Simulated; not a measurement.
Ideal-gas functions of `[CH2][SiH](N)F` radical at 298.15 K and 1 bar, from a frequency run at PBE0-D4/def2-TZVP.

Molar mass 78.14 g/mol, point group C1 (symmetry number 1), electronic degeneracy 2, moments of inertia 75.806, 82.335, 137.868 u Å². Harmonic wavenumbers (cm⁻¹, unscaled): 132, 211, 267, 301, 339, 391, 592, 707, 740, 745, 834, 879, 915, 950, 1392, 1582, 2228, 3149, 3245, 3611, 3706.

Use S(trans) = R[1.5 ln M + 2.5 ln T − 1.1517]; rotational temperatures θ = 24.2544 K / I; S(rot) = R[ln(√π/σ · √(T³/θAθBθC)) + 1.5]; for each mode x = 1.438777 ν̃/T, S = R[x/(eˣ − 1) − ln(1 − e⁻ˣ)] and H = RT x/(eˣ − 1); 1 cm⁻¹ = 0.0119627 kJ/mol; R = 8.31446 J/(mol·K).

By hand: the entropy, in J/(mol·K).

Translation 163.2. Rotation: θ = 0.32, 0.2946, 0.1759 K, giving 105.3. Vibration, mode by mode: 12.20, 8.51, 6.76, 5.91, 5.09, 4.17, 1.94, 1.25, 1.10, 1.08, 0.76, 0.64, 0.55, 0.48, 0.08, 0.03, 0.00, 0.00, 0.00, 0.00, 0.00, in all 50.5. Electronic 5.8. Sum 324.8 J/(mol·K).

By hand: H − E and G − E in kJ/mol, counted from the electronic energy.

Zero-point energy ½ × 26916 × 0.0119627 = 161.0; thermal vibration 9.2; translation, rotation and pV give 4 RT = 9.9. H − E = 180.1 kJ/mol, and G − E = 180.1 − 298.15 × 324.8/1000 = 83.3 kJ/mol.

Vibration gives 16 % of the entropy, 12.2 J/(mol·K) of it from the mode under 150 cm⁻¹: soft modes count most, and the harmonic formula is weakest for them. The sum counts one conformer and one mirror image; others add a mixing term.

Wall-clock times of runs on this molecule (9 atoms): PBE0-D4/def2-TZVP relaxation, 29 s; PBE0-D4/def2-TZVP vibrational analysis, 91 s. They ran on 4 threads of Arm Neoverse V1. The hosts were shared, so the times are rough. The program was a development build.
